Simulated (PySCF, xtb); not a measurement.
Al(H)2(Cl)(MeCN) (C₂H₅AlClN), SMILES CC#N.[AlH2][Cl] (of its parts, which are bonded in the computed structure), neutral, multiplicity 1.

Harmonic wavenumbers (cm⁻¹) from GFN2-xTB (xtb 6.7.1) at its own minimum, in rising order: 21, 31, 70, 138, 293, 368, 372, 396, 424, 521, 627, 793, 982, 984, 1019, 1354, 1386, 1388, 1720, 1796, 2377, 3011, 3012, 3015.

What does PySCF with PBE-D3(BJ)/def2-SVP give at its own minimum? (An estimate is asked for; the answer gives what the named calculation found.)

13, 47, 93, 183, 313, 371, 402, 480, 502, 514, 680, 753, 971, 991, 992, 1328, 1377, 1377, 1856, 1861, 2349, 2986, 3087, 3088. Paired by order, the mean absolute difference is 38 cm⁻¹ and the zero-point energies are 37.3 and 38.0 kcal/mol.
